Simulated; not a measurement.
Consider the substitution at a C–Zn bond: `C/C(F)=[CH]\[ZnH]` + HBr → `C/C(F)=C/Br` + `[ZnH2]`.

Calculated with an electronic-structure code (gas phase, PBE0-D4/def2-TZVP geometries, no zero-point term in ΔE). CCSD(T)/CBS is the MP2 limit (def2-TZVPP, def2-QZVPP) plus CCSD(T) − MP2 in def2-TZVPP, frozen cores. Double bonds are as drawn, so ΔE can hold a change between cis and trans. DFT in def2-TZVPP. For Br outer-core shells are correlated without core-valence functions, which leaves a few kJ/mol of doubt a bond. Scalar relativity is left out up to krypton.

```csv
level,ΔE (kcal/mol)
PBE-D4,13.7
B2PLYP,14.9
MP2/def2-TZVPP,16.0
CCSD(T)/def2-TZVPP,15.3
MP2/def2-QZVPP,16.4
HF/CBS(def2),13.6
MP2/CBS(def2),16.6
CCSD/CBS(def2),15.7
```

(1) What does CCSD(T)/CBS give? (Estimate.)

Largest T1 diagnostic among the species: 0.016.

## Answers

(1) The calculation gave: +15.9 kcal/mol. The listed levels differ from it by -2.2, -1.0, 0.1, -0.6, 0.5, -2.3, 0.7, -0.2 kcal/mol.

In def2-TZVPP, CCSD(T) changes the Hartree–Fock value by +1.8 kcal/mol (the triples alone add +0.1 kcal/mol) and MP2 changes it by +2.5 kcal/mol.

CCSD(T)/CBS has its own doubt, a few kJ/mol and more with outer-core shells, so smaller differences from it don't rank the levels.

Wall times of runs on species here (2 to 10 atoms): PBE-D4/def2-TZVPP single point (4 runs), 0.55 to 3.1 s each; CCSD(T)/def2-TZVPP single point (2 runs), 0.89 s to 2.7 min each. They ran on 2 to 4 threads of AMD EPYC 7R13 or Arm Neoverse V1 (where recorded). Some hosts were shared with other jobs. The program was a development build.
